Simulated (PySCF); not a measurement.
**29Si chemical shifts**

Isolated molecule, equivalent nuclei averaged, relativity neglected, a single conformation. Shielding tensors at PBE0/pcSseg-1 (GIAO); structure optimised with GFN2-xTB; PySCF 2.14.0 with density-fitted response routines.

Shieldings were converted by a linear fit to measured shifts: 29Si: δ = 279.94 − 0.822σ (rms 8.9 ppm, 72 shifts, 25.8 ppm with the 6 outliers that the fit left out vs TMS, solution or neat liquid). A few per cent of atoms miss by over 2 rms, more outside the fitted compound classes.

Task: Give the 29Si shifts of `FCC[SiH2][SiH2]S[SiH3]`, `C[C@H](F)C[SiH2][SiH2][SiH2]F`, `C#C[Si@@H]1C=C(C(=C)C)[SiH2]O1`, `C#C[C@@H](CC)[Si@@H](N)NC`, `O=CC#CC#C[SiH2]S[SiH3]`, `C[SiH2]C[C@@H]1CCC[C@H]1F`.

Result: 
| compound | environment | δ (ppm) |
| --- | --- | --- |
| [F:1][CH2:2][CH2:3][SiH2:4][SiH2:5][S:6][SiH3:7] | Si5: silicon bonded to S, Si, 2 H | -49.9 |
| [F:1][CH2:2][CH2:3][SiH2:4][SiH2:5][S:6][SiH3:7] | Si7: silicon bonded to S, 3 H | -54.6 |
| [F:1][CH2:2][CH2:3][SiH2:4][SiH2:5][S:6][SiH3:7] | Si4: silicon bonded to C, Si, 2 H | -68.5 |
| [CH3:1][C@H:2]([F:3])[CH2:4][SiH2:5][SiH2:6][SiH2:7][F:8] | Si7: silicon bonded to F, Si, 2 H | 9.8 |
| [CH3:1][C@H:2]([F:3])[CH2:4][SiH2:5][SiH2:6][SiH2:7][F:8] | Si5: silicon bonded to C, Si, 2 H | -68.6 |
| [CH3:1][C@H:2]([F:3])[CH2:4][SiH2:5][SiH2:6][SiH2:7][F:8] | Si6: silicon bonded to 2 Si, 2 H | -111.2 |
| [CH:1]#[C:2][Si@@H:3]1[CH:4]=[C:5]([C:6](=[CH2:7])[CH3:8])[SiH2:9][O:10]1 | Si9: silicon bonded to C, O, 2 H, in a 5-membered ring | -19.0 |
| [CH:1]#[C:2][Si@@H:3]1[CH:4]=[C:5]([C:6](=[CH2:7])[CH3:8])[SiH2:9][O:10]1 | Si3: silicon bonded to 2 C, O, H, in a 5-membered ring | -25.9 |
| C#C[C@@H](CC)[Si@@H](N)NC | silicon bonded to C, 2 N, H | -26.7 |
| [O:1]=[CH:2][C:3]#[C:4][C:5]#[C:6][SiH2:7][S:8][SiH3:9] | Si7: silicon bonded to C, S, 2 H | -51.9 |
| [O:1]=[CH:2][C:3]#[C:4][C:5]#[C:6][SiH2:7][S:8][SiH3:9] | Si9: silicon bonded to S, 3 H | -54.0 |
| C[SiH2]C[C@@H]1CCC[C@H]1F | silicon bonded to 2 C, 2 H | -40.9 |

Task: Match the shifts -9.9, -22.8, -31.3, -39.7, -54.9 ppm to `C[C@@H](F)[C@@H]1CC[Si@H]1C#N`, `C#CC[C@H](CNC)N[SiH3]`, `C=N[C@@H](C)[Si@H](F)C#CC`, `CC(C)[SiH2]CC(F)(F)Cl`, `C#CC(=O)O[Si@H](C)OC=O`.

Result: -9.9: C#CC(=O)O[Si@H](C)OC=O (silicon bonded to C, 2 O, H); -22.8: C=N[C@@H](C)[Si@H](F)C#CC (silicon bonded to 2 C, F, H); -31.3: CC(C)[SiH2]CC(F)(F)Cl (silicon bonded to 2 C, 2 H); -39.7: C[C@@H](F)[C@@H]1CC[Si@H]1C#N (silicon bonded to 3 C, H, in a 4-membered ring); -54.9: C#CC[C@H](CNC)N[SiH3] (silicon bonded to N, 3 H).

Run times: 11 timed runs behind this (PBE0/pcSseg-1 NMR shielding; inputs of 15 to 24 atoms) took 34 s to 1.9 min of wall time each (median 76 s), on one thread of various Arm Neoverse processors. The hosts were shared, so the times are rough.
